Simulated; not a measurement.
Gas-phase electronic energies from the program, PBE0-D4/def2-TZVP geometries. CCSD(T)/CBS adds triple-zeta CCSD(T) − MP2 to the extrapolated MP2 energy (def2 sets, frozen cores). DFT in def2-TZVPP. B3LYP here is the variant with VWN-RPA as its local correlation; programs differ in this. Elements past krypton have def2 core potentials. For W outer-core shells are correlated without core-valence functions, which leaves a few kJ/mol of doubt a bond. One conformer a species, not always the lowest.

Reaction (redistribution): `[CH3][W](=[O])(=[O])[Cl]` + `FC[SiH2][SiH3]` → `[CH3][W](=[O])(=[O])[F]` + `[SiH3][SiH2]CCl`

`[CH3][W](=[O])(=[O])[Cl]`:

```xyz
8

C     0.671   -0.590   -0.679
W    -0.588    0.572    0.534
O     0.229    2.049    0.717
O    -1.974    0.837   -0.408
Cl   -1.021   -0.467    2.503
H     1.616   -0.762   -0.154
H     0.882   -0.091   -1.627
H     0.184   -1.548   -0.887
```

`FC[SiH2][SiH3]`:

Cartesian coordinates in Å:
```
F 0.521 0.930 1.992
C 0.706 -0.370 1.532
Si -0.492 -0.739 0.102
Si -0.288 0.882 -1.572
H 0.549 -1.053 2.373
H 1.747 -0.471 1.207
H -0.138 -2.087 -0.427
H -1.886 -0.787 0.620
H -1.123 0.508 -2.746
H -0.729 2.211 -1.073
H 1.131 0.976 -2.009
```

`[CH3][W](=[O])(=[O])[F]`:

Cartesian coordinates in Å:
```
C -0.577 -0.187 0.919
W 0.516 0.167 -0.840
O 0.974 1.798 -0.743
O 1.908 -0.793 -0.683
F -0.504 -0.236 -2.342
H -1.471 0.444 0.925
H 0.021 0.047 1.802
H -0.867 -1.241 0.962
```

`[SiH3][SiH2]CCl`:

```xyz
11

Si   -0.613    0.754   -1.613
Si   -0.417   -0.699    0.216
C     0.963   -0.101    1.359
Cl    1.130   -1.195    2.761
H    -1.693    0.293   -2.527
H    -0.937    2.130   -1.147
H     0.666    0.805   -2.372
H    -1.691   -0.736    0.981
H    -0.091   -2.071   -0.252
H     1.925   -0.078    0.847
H     0.758    0.897    1.747
```

| level | ΔE (kJ/mol) |
| --- | --- |
| r2SCAN-D4 | -36.7 |
| B3LYP-D4 | -34.7 |
| ωB97M-V | -38.8 |
| B2PLYP | -32.8 |
| PBE | -37.0 |
| HF/def2-TZVPP | -32.2 |
| MP2/def2-TZVPP | -28.3 |
| HF/def2-QZVPP | -33.0 |

Problem. What does CCSD(T)/CBS give? (Best estimate.)

Solution. The calculation gave: -36.2 kJ/mol. The listed levels differ from it by -0.5, 1.5, -2.6, 3.4, -0.8, 4.0, 7.9, 3.2 kJ/mol.

Largest T1 diagnostic among the species: 0.023, so the coupled-cluster value is less sure than usual.

CCSD(T)/CBS has its own doubt, a few kJ/mol and more with outer-core shells, so smaller differences from it don't rank the levels.

Wall times of runs on species here (8 to 11 atoms): PBE0-D4/def2-TZVPP single point (4 runs), 1.7 to 5.5 s each; r2SCAN-D4/def2-TZVPP single point (4 runs), 2.6 to 9.5 s each; wB97M-V/def2-TZVPP single point (4 runs), 6 to 21 s each; MP2/def2-QZVPP single point (4 runs), 11 to 27 s each; PBE0-D4/def2-TZVP relaxation (4 runs), 13 to 75 s each; PBE0-D4/def2-TZVP vibrational analysis (2 runs), 67 s to 3.2 min each. They ran on 4 threads of various Arm Neoverse and Intel Xeon processors. The hosts were shared, so the times are rough. The program was a development build.
